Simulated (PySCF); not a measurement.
# Multinuclear NMR of C$_{6}$H$_{3}$ClFN$_{3}$

Molfile (atoms numbered from 1):
```
C6H3ClFN3
     RDKit          3D

 14 15  0  0  0  0  0  0  0  0999 V2000
   -1.7304   -2.2880   -0.0651 F   0  0  0  0  0  0  0  0  0  0  0  0
   -1.1748   -1.0821   -0.0132 C   0  0  0  0  0  0  0  0  0  0  0  0
   -1.8997    0.0603    0.1002 C   0  0  0  0  0  0  0  0  0  0  0  0
   -1.2384    1.3098    0.1483 C   0  0  0  0  0  0  0  0  0  0  0  0
    0.1228    1.3742    0.0819 C   0  0  0  0  0  0  0  0  0  0  0  0
    0.8461    0.1794   -0.0337 C   0  0  0  0  0  0  0  0  0  0  0  0
    2.1875   -0.2197   -0.1278 C   0  0  0  0  0  0  0  0  0  0  0  0
    3.5596    0.7769   -0.1319 Cl  0  0  0  0  0  0  0  0  0  0  0  0
    2.2357   -1.5482   -0.2173 N   0  0  0  0  0  0  0  0  0  0  0  0
    1.0494   -2.0384   -0.1893 N   0  0  0  0  0  0  0  0  0  0  0  0
    0.1803   -1.0371   -0.0795 N   0  0  0  0  0  0  0  0  0  0  0  0
   -2.9736    0.0005    0.1518 H   0  0  0  0  0  0  0  0  0  0  0  0
   -1.8286    2.2067    0.2386 H   0  0  0  0  0  0  0  0  0  0  0  0
    0.6635    2.3052    0.1148 H   0  0  0  0  0  0  0  0  0  0  0  0
  1  2  1  0
  2  3  2  0
  3  4  1  0
  4  5  2  0
  5  6  1  0
  6  7  2  0
  7  8  1  0
  7  9  1  0
  9 10  2  0
 10 11  1  0
 11  2  1  0
 11  6  1  0
  3 12  1  0
  4 13  1  0
  5 14  1  0
M  END
```

Level of theory: coordinates at the GFN2-xTB level, PBE0/pcSseg-1 with gauge-including orbitals, in PySCF (one conformer, in vacuum, relativity neglected).

Q: What are the ¹⁹F shifts?

A: 
```json
{"atoms": "F1", "environment": "aryl fluorine", "σ (ppm)": "282.7", "δ (ppm)": "-109.1"}
```

Shieldings were converted by a linear fit to measured shifts: ¹⁹F: δ = 146.13 − 0.903σ +14.6 on sp3 carbon (rms 6.0 ppm, 223 shifts, 7.0 ppm with the 5 outliers that the fit left out vs CFCl3, solution or neat liquid). Occasional misses reach two or three times the rms, and more in compound classes unlike the fitted ones.

On a 300 MHz spectrometer ¹⁹F resonates near 282.3 MHz, so 1 ppm is 282.3 Hz.

Q: Predict the ¹⁵N NMR data.

A: 
| atoms | environment | σ (ppm) | δ (ppm) |
| --- | --- | --- | --- |
| N9 | pyridine-type nitrogen of an azole | -121.6 | -36.0 |
| N10 | pyridine-type nitrogen of an azole | -89.1 | -66.0 |
| N11 | pyrrole-type ring nitrogen | -4.8 | -143.7 |

Shieldings were converted by a linear fit to measured shifts: ¹⁵N: δ = -148.07 − 0.921σ (rms 6.3 ppm, 71 shifts vs CH3NO2, solution or neat liquid). A few per cent of atoms miss by over 2 rms, more outside the fitted compound classes.

On a 500 MHz spectrometer ¹⁵N resonates near 50.7 MHz, so 1 ppm is 50.7 Hz.

The PBE0/pcSseg-1 NMR shielding run behind this (14 atoms in its input) took 31 s of wall time on one thread of AMD EPYC 9R14, with a peak memory of 0.92 GiB. The host was shared, so the time is rough.
